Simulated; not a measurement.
The table gives one normalised radial function P(r) = r R(r) (large component) of Fl in [Rn] 5f14 6d9 7s2 7p3 (r in bohr). All-electron calculation, Dirac Kohn-Sham, OLYP, spin-unpolarised, spherical densities, point nucleus; open shells fill j = l - 1/2 first. Program: a radial shooting solver on a logarithmic mesh with Libxc functionals.

r,P
0.0005208,0.0000
0.0007229,0.0001
0.001004,0.0001
0.001393,0.0002
0.001934,0.0005
0.002685,0.0009
0.003727,0.0018
0.005215,0.0038
0.007239,0.0078
0.01005,0.0159
0.01395,0.0319
0.01937,0.0615
0.02688,0.1107
0.03732,0.1787
0.05222,0.2430
0.0725,0.2364
0.1006,0.0841
0.1397,-0.1891
0.1939,-0.3397
0.2692,-0.0879
0.3737,0.3844
0.523,0.4169
0.726,-0.1999
1.008,-0.8313
1.399,-0.9290
1.942,-0.6101
2.696,-0.2612
3.743,-0.0715
5.237,-0.0109
7.27,-0.0009
10.09,0.0000
14.01,0.0000

Which n and l does it have? It may be an empty orbital.

Answer. n = 6, l = 2: the number of nodes gives n - l - 1 = 3, the rise at small r points to l (for j = l - 1/2 the large component starts as r^gamma with gamma = sqrt(l^2 - (Z/c)^2) = 1.82 and the r^(l+1) term takes over further out; the orbital of l - 1 with the same j starts with the same power, but with a larger coefficient, and does not steepen), and the extent must fit the shell. The curve is that of 6d3/2; the two j differ most near the nucleus, where j = l - 1/2 has the larger amplitude, and in heavy atoms j = l - 1/2 is also the more compact. 6d3/2: eigenvalue -21.141 eV, 3 radial nodes at r = 0.112, 0.286, 0.665 bohr, <r> = 1.46 bohr, 90 % of the charge inside 2.16 bohr.

Time and hardware: the calculation behind this needed 0.33 s (wall time) on one thread (processor not recorded).
